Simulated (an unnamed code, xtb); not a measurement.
Pulling on the C2–H3 bond in C2H6Sn (SMILES [CH3][Sn][CH3]) (multiplicity 1 held, fragments rigid). Energies count from the point at 1.094 Å.
Geometry at that point (charge 0, multiplicity 1):
```
atom    x (Å)    y (Å)    z (Å)
----  -------  -------  -------
Sn     0.1105  -0.0564   0.4115
C      0.4889   1.5448  -1.0685
H     -0.4678   1.9378  -1.4244
H      1.0071   1.1195  -1.9327
H      1.0825   2.3634  -0.6637
C     -1.0545  -1.2560  -1.0381
H     -0.4261  -1.4813  -1.9044
H     -1.9010  -0.6630  -1.3961
H     -1.4257  -2.1881  -0.6143
```

R- and RO- levels are restricted; in cc, def2 and unpolarised 6-31G sets they are followed outwards from rest. U- levels take the lowest unrestricted solution at each point, which mixes spins at long bonds. Active spaces are followed from a long bond inwards. Curves can end on different states.

Frozen-core correlation. Filled d and f shells under p-block atoms count as core.

Codes used: unnamed code (Gaussian orbitals); xtb for the GFN methods. Values without a source in brackets are computed. In def2 rows elements past Kr take small-core potentials, without spin–orbit coupling. The GFN methods have no spin term and hold the electronic entropy of 300 K.

```
level                                   energy at R = 3.500 Å (eV)
--------------------------------------  --------------------------
GFN2-xTB                                                     5.087
U-HF/def2-SVP                                                3.672
R-SCS-MP2/def2-SVP                                               …
U-SCS-MP2/def2-SVP                                           4.688
R-CCSD/def2-SVP                                              5.174
U-CCSD/def2-SVP                                              4.617
FIC-NEVPT4(SD) on CASSCF(2,2)/def2-SVP                       4.638
FIC-MRCISD on CASSCF(2,2)/def2-SVP                           4.599
FIC-MRCISD+Q on CASSCF(2,2)/def2-SVP                         4.643
```

At this nearly broken bond R-CCSD ends too high, above the U-CCSD and multireference values: that is a failure of coupled cluster on a closed-shell reference, not the bond's true energy.

**Question.** Complete the blanks.

**Answer.** 
- R-SCS-MP2/def2-SVP, energy at R = 3.500 Å (eV): 6.039 (also too high, because the closed-shell reference fails at this distance)

Doubts at one or more of the structures used: a spin-contaminated determinant (U-HF/def2-SVP, U-SCS-MP2/def2-SVP, U-CCSD/def2-SVP); a restricted determinant that unrestricted orbitals would lower (R-SCS-MP2/def2-SVP, R-CCSD/def2-SVP); other coupled-cluster roots lie near (R-CCSD/def2-SVP); T1 above 0.05 (R-CCSD/def2-SVP).

The unnamed code is an electronic-structure program.
